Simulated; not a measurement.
Input (CCSD(T)/aug-cc-pV(D+d)Z): A basis named .json is the Basis Set Exchange file of that set.

Input:
```yaml
crystal:
  periodic: [false, false, false]
  atoms:
    - {symbol: F, position_ang: [-0.00000000, -0.00000000, -1.11767544]}
    - {symbol: S, position_ang: [0.00000000, 0.00000000, 0.62869244]}
basis:
  gaussian:
    orbitals: aug-cc-pV_D+d_Z.json
total_charge: -1
magnetization: {spin_polarized: false}
correlation: {method: ccsd_t, electrons: outside_noble_gas}
output: {forces: true}
```

End of the output:

```
cycle   3  -10.13653876 eV  change   -8.7e-2 eV  update   1.7e-2
cycle   4  -10.13143398 eV  change    5.1e-3 eV  update   3.4e-3
cycle   5  -10.12962189 eV  change    1.8e-3 eV  update   1.5e-3
cycle   6  -10.12987553 eV  change   -2.5e-4 eV  update   5.5e-4
cycle   7  -10.12987624 eV  change   -7.1e-7 eV  update   2.2e-4
cycle   8  -10.12983297 eV  change    4.3e-5 eV  update   6.7e-5
cycle   9  -10.12985802 eV  change   -2.5e-5 eV  update   2.3e-5
cycle  10  -10.12986978 eV  change   -1.2e-5 eV  update   7.3e-6
cycle  11  -10.12986433 eV  change    5.4e-6 eV  update   2.6e-6
perturbative correction -0.31831621 eV, -0.0116979049 hartree
the calculation of the forces begins
Total energy: -13533.90827155 eV, -497.3619553671 hartree
Atom 0 at    -0.000000    -0.000000    -1.117675 Å, force    -0.000000    -0.000000    -0.435418 eV/Å
Atom 1 at     0.000000     0.000000     0.628692 Å, force     0.000000     0.000000     0.435418 eV/Å
Dipole moment:    -0.000000    -0.000000    -0.197803 e Å
```
